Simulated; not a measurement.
Total energies of C10H16, a cluster cut from cubic diamond from the program at PBE-D4/def2-TZVP, gas phase (1 Eh = 27.2114 eV = 2625.5 kJ/mol). The reference geometry is relaxed at PBE-D4/def2-SVP.

```tsv
atom	x (Å)	y (Å)	z (Å)
C1	1.387	0.203	0.649
C2	-1.098	0.499	0.964
C3	-0.216	-1.501	-0.294
C4	-0.072	0.799	-1.320
C5	1.168	-1.295	0.355
C6	-1.311	-0.999	0.669
C7	0.287	0.701	1.610
C8	1.311	0.999	-0.669
C9	-1.168	1.295	-0.355
C10	-0.288	-0.701	-1.610
H11	2.384	0.350	1.117
H12	-1.889	0.858	1.658
H13	-0.371	-2.581	-0.505
H14	-0.124	1.373	-2.270
H15	1.240	-1.883	1.296
H16	1.966	-1.671	-0.321
H17	-1.284	-1.582	1.616
H18	-2.316	-1.161	0.222
H19	0.344	0.148	2.573
H20	0.445	1.776	1.847
H21	1.488	2.080	-0.473
H22	2.112	0.664	-1.364
H23	-1.036	2.380	-0.153
H24	-2.170	1.174	-0.821
H25	0.485	-1.067	-2.322
H26	-1.274	-0.857	-2.098
```

```csv
state,geometry,energy (Eh)
charge 0 singlet,reference,-390.34432
charge 1 doublet,reference,-390.01341
charge -1 doublet,reference,-390.28835
free C atom (triplet),–,-37.79597
free H atom (doublet),–,-0.49962
```

Single mean-field runs in def2-TZVP are fitted with def2-universal-jkfit.

(1) Work out the vertical ionisation energy to the doublet.

(2) Work out the vertical electron affinity, to the doublet.

(3) Give the fundamental gap IE − EA, the Mulliken electronegativity (IE + EA)/2 and the hardness (IE − EA)/2.

(4) What is the binding energy per atom against free atoms?

(1) E(charge 1 doublet) − E(charge 0 singlet) = -390.01341 − (-390.34432) = 0.33091 Eh = 9.00 eV. For comparison, −ε of the highest occupied level is 6.51 eV at this level, 2.49 eV less.

(2) E(charge 0 singlet) − E(charge -1 doublet) = -390.34432 − (-390.28835) = -0.05597 Eh = -1.52 eV; negative, so the extra electron isn't bound. The basis lacks diffuse functions, which makes affinities too small.

(3) From the values in Eh: IE − EA = 0.33091 − (-0.05597) = 0.38688 Eh = 10.53 eV; (IE + EA)/2 = 3.74 eV; (IE − EA)/2 = 5.26 eV. The HOMO–LUMO gap of the same run is 6.46 eV, 4.07 eV smaller than the fundamental gap.

(4) Atoms: 10 × (-37.79597) + 16 × (-0.49962) = -385.95362 Eh. Binding: -385.95362 − (-390.34432) = 4.39070 Eh = 119.48 eV, or 4.60 eV for each of 26 atoms (no zero-point energy, no counterpoise term).

At PBE-D4/def2-TZVP the gap within one spin of the charge 1 doublet nearly closes, so an electron or hole may be smeared out by delocalisation error. At PBE-D4/def2-TZVP the highest occupied level of the charge -1 doublet lies above zero (up to 3.23 eV). By energy differences it is unbound by 1.52 eV (vertical, to the charge 0 singlet, at PBE-D4/def2-TZVP) and held by the finite basis.

Time and hardware: 3 timed runs behind this (PBE-D4/def2-TZVP single point; inputs of 26 atoms) needed 5.5 to 13 s of wall time each, on one NVIDIA H100 GPU, with 2 threads of AMD EPYC 7R13. Launch command: `dft run in.yaml --threads 2 --pin off --events-out ev --progress --plain --max-ram 32768MiB --backend cuda --devices 0, --max-vram 18GiB`. The hosts and some GPUs were shared, and the program was a development build.
